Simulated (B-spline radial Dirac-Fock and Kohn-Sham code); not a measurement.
**Elastic scattering of 13 keV electrons by neutral radium**

Model: relativistic (Dirac) partial waves in the static field of the Dirac-Fock atom with Furness-McCarthy exchange, without polarisation or absorption potentials. Program: a B-spline atomic structure program.

The run's input, task.json:

```json
{"items": [{
  "Z": 88,
  "q": 0,
  "cfg": [[1, 0, 2], [2, 0, 2], [2, 1, 6], [3, 0, 2], [3, 1, 6], [3, 2, 10], [4, 0, 2], [4, 1, 6], [4, 2, 10], [4, 3, 14], [5, 0, 2], [5, 1, 6], [5, 2, 10], [6, 0, 2], [6, 1, 6], [7, 0, 2]],
  "A": 226,
  "rrms": 5.7211,
  "do": "elastic",
  "energies": [[13000.0, 0]],
  "theta": [0, 10, 20, 30, 40, 50, 60, 70, 80, 90, 100, 110, 120, 130, 140, 150, 160, 170, 180]
}]}
```

Run with: `python xray2_run.py task.json out`

```csv
θ (°),dσ/dΩ (Å²/sr),Sherman function
0,297,0.000
10,0.791,0.001
20,0.101,0.006
30,0.0326,-0.012
40,0.0148,-0.036
50,0.00809,-0.016
60,0.00486,0.062
70,0.00309,0.158
80,0.00207,0.201
90,0.00150,0.124
100,0.00126,-0.071
110,0.00126,-0.261
120,0.00144,-0.341
130,0.00171,-0.326
140,0.00203,-0.267
150,0.00233,-0.197
160,0.00257,-0.128
170,0.00273,-0.063
180,0.00278,0.000
```

The total elastic cross section is 1.08 Å², the first transport cross section 0.0361 Å² and the second, weighted with (3/2) sin²θ, 0.0578 Å². The mean deflection is ⟨1 − cos θ⟩ = 0.0334, and 0.97 % of the collisions scatter beyond 90°.

On this grid of angles the cross section has a minimum near 100°.

Values without a named source are computed, but for edge energies of neutral atoms, which are taken from tables.
